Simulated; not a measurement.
CH4OSeSi can be A, `C1O[SiH2][Se]1`, or B, `[SeH][SiH]1CO1`.

Gas-phase electronic energies from the program, PBE0-D4/def2-TZVP geometries. CCSD(T)/CBS is the MP2 limit (def2-TZVPP, def2-QZVPP) plus CCSD(T) − MP2 in def2-TZVPP, frozen cores. Functionals use def2-TZVPP. B3LYP here is the variant with VWN-RPA as its local correlation; programs differ in this. For Se outer-core shells are correlated without core-valence functions, which leaves a few kJ/mol of doubt a bond. Scalar relativity is left out up to krypton. Each species was taken in one conformer, which may not be the lowest.

Question: Which isomer does CCSD(T)/CBS put lower? Give the gap. (Best estimate.)

Answer: The calculation gave: A, by 63.5 kJ/mol.

Question: Give E(B) − E(A) in kJ/mol with CCSD(T)/def2-TZVPP, HF/def2-TZVPP, B3LYP-D4, r2SCAN-D4, B2PLYP, ωB97M-V, B3LYP. (Estimate.)

Answer: the program gave: CCSD(T)/def2-TZVPP 64.6, HF/def2-TZVPP 79.0, B3LYP-D4 59.8, r2SCAN-D4 53.4, B2PLYP 61.0, ωB97M-V 61.3, B3LYP 57.2. None reverses the order clearly.

Largest T1 diagnostic: 0.012.

In def2-TZVPP, CCSD(T) changes the Hartree–Fock value by −14.4 kJ/mol (the triples alone add −1.7 kJ/mol) and MP2 changes it by −12.3 kJ/mol. From PBE to PBE0 (25 % exact exchange), in def2-TZVPP and without D4, E(B) − E(A) moves by +10.2 kJ/mol.

Wall-clock times of runs on species here (8 atoms): PBE0-D4/def2-TZVPP single point (2 runs), 2.1 to 2.6 s each; B97M-V/def2-TZVPP single point, 7 s; MP2/def2-QZVPP single point (2 runs), 13 to 17 s each; PBE0-D4/def2-TZVP vibrational analysis, 79 s. They ran on 4 threads of Arm Neoverse V1 or Arm Neoverse V2. The hosts were shared, so the times are rough. The program was a development build.
